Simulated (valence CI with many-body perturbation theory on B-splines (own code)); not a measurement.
# Fl⁶³⁺: calculated level list

Method: configuration interaction combined with many-body perturbation theory (CI+MBPT): five valence electrons over a frozen Dirac-Fock core [Kr] 4d10, a basis of 7 s, 7 p, 7 d, 7 f, 4 g, 2 h functions for each j, with the one-electron correlation potential Σ1, the two-electron term Σ2, the three-electron term Σ3, Breit, model QED; selected CI, second order for the rest, scaled by the run's own slope (own B-spline code, finite nucleus).

No measured spectrum was set against this ion. As an estimate, large intervals hold to a few tenths of a per cent, small ones and those within an open d or f shell to about a per cent. Among the levels kept, up to 960 cm⁻¹ of a level comes from second order outside the variational space, and about a tenth of that is noise between levels of different J, which matters for small intervals. Only levels of the ground parity were solved; by the run's estimate the other parity begins above the list, which can be wrong where configurations are misplaced. The start configuration was taken from a lighter ion of the sequence.

Levels 136 to 180 of 191, with energies above the lowest level, (4f5/2^5) J=5/2. "Leading %" is the weight of the configuration and term that name the level; weights of strongly mixed levels are sums over their largest components and can fall short. In the jj column 3d3/2^4 stands for four electrons in 3d with j = 3/2. Lifetimes count E1, E2, E3, M1 and M2 decay at the calculated energies, and are blank where another channel may lead or the interval is too uncertain; long ones can be off by a factor of two.

| No. | Configuration | Term | J | E (eV) | Leading % | g | Second component | Lifetime | Leading jj |
| --- | --- | --- | --- | --- | --- | --- | --- | --- | --- |
| 136 | 4f⁵ | ⁴F° | 3/2 | 172.83 | 45 | 0.945 | 16 % 4f⁵ ⁴D° | 657 ns | 4f5/2^2 4f7/2^3 (97 %) |
| 137 | 4f⁵ | ²I° | 11/2 | 173.40 | 49 | 1.062 | 42 % 4f⁵ ⁴G° | 668 ns | 4f5/2^2 4f7/2^3 (98 %) |
| 138 | 4f⁵ | ⁴G° | 5/2 | 175.42 | 26 | 0.997 | 26 % 4f⁵ ⁴F° | 764 ns | 4f5/2^2 4f7/2^3 (95 %) |
| 139 | 4f⁵ | ²K° | 13/2 | 175.68 | 53 | 0.997 | 32 % 4f⁵ ²I° | 1.21 μs | 4f5/2^2 4f7/2^3 (95 %) |
| 140 | 4f⁵ | ²P° | 1/2 | 177.42 | 50 | 0.394 | 44 % 4f⁵ ⁴D° | 724 ns | 4f5/2^2 4f7/2^3 (86 %) |
| 141 | 4f⁵ | ²G° | 7/2 | 177.87 | 49 | 1.032 | 21 % 4f⁵ ²F° | 1.10 μs | 4f5/2^2 4f7/2^3 (88 %) |
| 142 | 4f⁵ | ²K° | 15/2 | 179.48 | 75 | 1.052 | 14 % 4f⁵ ²L° | 1.50 μs | 4f5/2^2 4f7/2^3 (95 %) |
| 143 | 4f⁵ | ²H° | 9/2 | 179.66 | 44 | 1.027 | 36 % 4f⁵ ²G° | 1.04 μs | 4f5/2^2 4f7/2^3 (91 %) |
| 144 | 4f⁵ | ²F° | 5/2 | 180.03 | 73 | 0.928 | 11 % 4f⁵ ²D° | 1.21 μs | 4f5/2^2 4f7/2^3 (82 %) |
| 145 | 4f⁵ | ⁴G° | 7/2 | 180.55 | 48 | 1.034 | 27 % 4f⁵ ²F° | 539 ns | 4f5/2^2 4f7/2^3 (97 %) |
| 146 | 4f⁵ | ²D° | 3/2 | 183.48 | 49 | 1.103 | 20 % 4f⁵ ⁴D° | 927 ns | 4f5/2^2 4f7/2^3 (75 %) |
| 147 | 4f⁵ | ⁶H° | 15/2 | 186.65 | 30 | 1.103 | 26 % 4f⁵ ²L° | 309 ns | 4f5/2 4f7/2^4 (95 %) |
| 148 | 4f⁵ | ⁴I° | 13/2 | 187.31 | 42 | 1.092 | 21 % 4f⁵ ⁶H° | 270 ns | 4f5/2 4f7/2^4 (97 %) |
| 149 | 4f⁵ | ²G° | 9/2 | 189.12 | 60 | 1.070 | 23 % 4f⁵ ²H° | 1.27 μs | 4f5/2^2 4f7/2^3 (90 %) |
| 150 | 4f⁵ | ²H° | 11/2 | 190.46 | 62 | 1.099 | 16 % 4f⁵ ⁴G° | 1.10 μs | 4f5/2^2 4f7/2^3 (83 %) |
| 151 | 4f⁵ | ⁴K° | 17/2 | 190.71 | 46 | 1.097 | 23 % 4f⁵ ²L° | 468 ns | 4f5/2 4f7/2^4 (100 %) |
| 152 | 4f⁵ | ²P° | 3/2 | 190.77 | 61 | 1.147 | 28 % 4f⁵ ²D° | 1.33 μs | 4f5/2^2 4f7/2^3 (92 %) |
| 153 | 4f⁵ | ⁴G° | 7/2 | 191.63 | 29 | 1.023 | 26 % 4f⁵ ⁴F° | 261 ns | 4f5/2 4f7/2^4 (97 %) |
| 154 | 4f⁵ | ²N° | 21/2 | 192.12 | 50 | 1.052 | 32 % 4f⁵ ⁴M° | 538 ns | 4f5/2 4f7/2^4 (99 %) |
| 155 | 4f⁵ | ²M° | 19/2 | 192.13 | 42 | 1.073 | 38 % 4f⁵ ⁴L° | 553 ns | 4f5/2 4f7/2^4 (99 %) |
| 156 | 4f⁵ | ⁴G° | 11/2 | 192.46 | 32 | 1.172 | 26 % 4f⁵ ²H° | 413 ns | 4f5/2 4f7/2^4 (86 %) |
| 157 | 4f⁵ | ²H° | 9/2 | 192.89 | 24 | 1.074 | 16 % 4f⁵ ⁴F° | 270 ns | 4f5/2 4f7/2^4 (94 %) |
| 158 | 4f⁵ | ⁴D° | 1/2 | 195.29 | 52 | 0.550 | 24 % 4f⁵ ²P° | 275 ns | 4f5/2 4f7/2^4 (92 %) |
| 159 | 4f⁵ | ⁴D° | 5/2 | 196.14 | 37 | 1.243 | 23 % 4f⁵ ⁴F° | 314 ns | 4f5/2 4f7/2^4 (96 %) |
| 160 | 4f⁵ | ²I° | 13/2 | 197.07 | 41 | 1.078 | 29 % 4f⁵ ⁴H° | 478 ns | 4f5/2 4f7/2^4 (98 %) |
| 161 | 4f⁵ | ⁴G° | 11/2 | 197.94 | 33 | 1.074 | 27 % 4f⁵ ²I° | 329 ns | 4f5/2 4f7/2^4 (94 %) |
| 162 | 4f⁵ | ²H° | 9/2 | 199.40 | 26 | 1.025 | 17 % 4f⁵ ⁴G° | 334 ns | 4f5/2 4f7/2^4 (93 %) |
| 163 | 4f⁵ | ²F° | 7/2 | 199.59 | 50 | 1.100 | 20 % 4f⁵ ²G° | 555 ns | 4f5/2 4f7/2^4 (78 %) |
| 164 | 4f⁵ | ²K° | 15/2 | 199.67 | 50 | 1.040 | 27 % 4f⁵ ²L° | 528 ns | 4f5/2 4f7/2^4 (96 %) |
| 165 | 4f⁵ | ²D° | 3/2 | 200.81 | 24 | 1.214 | 24 % 4f⁵ ⁴F° | 324 ns | 4f5/2 4f7/2^4 (92 %) |
| 166 | 4f⁵ | ²F° | 5/2 | 201.18 | 47 | 0.960 | 30 % 4f⁵ ²D° | 497 ns | 4f5/2 4f7/2^4 (91 %) |
| 167 | 4f⁵ | ²H° | 9/2 | 201.66 | 40 | 0.997 | 32 % 4f⁵ ²G° | 473 ns | 4f5/2 4f7/2^4 (95 %) |
| 168 | 4f⁵ | ²P° | 3/2 | 202.77 | 36 | 1.111 | 36 % 4f⁵ ²D° | 487 ns | 4f5/2 4f7/2^4 (95 %) |
| 169 | 4f⁵ | ²D° | 5/2 | 203.14 | 26 | 1.102 | 23 % 4f⁵ ²F° | 362 ns | 4f5/2 4f7/2^4 (60 %) |
| 170 | 4f⁵ | ²D° | 5/2 | 204.13 | 37 | 1.093 | 31 % 4f⁵ ²F° | 503 ns | 4f5/2 4f7/2^4 (51 %) |
| 171 | 4f⁵ | ²F° | 7/2 | 204.55 | 66 | 1.107 | 13 % 4f⁵ ⁴F° | 761 ns | 4f5/2^2 4f7/2^3 (66 %) |
| 172 | 4f⁵ | ²H° | 11/2 | 205.09 | 52 | 1.055 | 18 % 4f⁵ ²I° | 505 ns | 4f5/2 4f7/2^4 (97 %) |
| 173 | 4f⁵ | ²I° | 13/2 | 205.78 | 32 | 1.061 | 21 % 4f⁵ ⁴I° | 460 ns | 4f5/2 4f7/2^4 (97 %) |
| 174 | 4f⁵ | ²F° | 7/2 | 207.48 | 25 | 1.121 | 19 % 4f⁵ ²G° | 331 ns | 4f5/2 4f7/2^4 (88 %) |
| 175 | 4f⁵ | ⁴D° | 7/2 | 211.62 | 27 | 1.110 | 24 % 4f⁵ ²G° | 333 ns | 4f5/2 4f7/2^4 (93 %) |
| 176 | 4f⁵ | ²H° | 11/2 | 211.78 | 53 | 1.052 | 22 % 4f⁵ ²I° | 453 ns | 4f5/2 4f7/2^4 (95 %) |
| 177 | 4f⁵ | ²L° | 17/2 | 211.80 | 55 | 1.044 | 23 % 4f⁵ ²M° | 455 ns | 4f5/2 4f7/2^4 (98 %) |
| 178 | 4f⁵ | ²I° | 13/2 | 213.28 | 47 | 1.049 | 28 % 4f⁵ ²K° | 461 ns | 4f5/2 4f7/2^4 (98 %) |
| 179 | 4f⁵ | ⁴F° | 9/2 | 214.10 | 27 | 1.138 | 27 % 4f⁵ ⁴G° | 410 ns | 4f5/2 4f7/2^4 (98 %) |
| 180 | 4f⁵ | ²K° | 15/2 | 215.00 | 49 | 1.057 | 19 % 4f⁵ ²L° | 492 ns | 4f5/2 4f7/2^4 (97 %) |

Where two levels of one J and parity lie close, their mixing, g and order are uncertain.

Run time: the calculation behind this needed 4.3 min (wall time) on one thread of Intel Xeon at 2.3 GHz. The host was shared, so the time is rough.
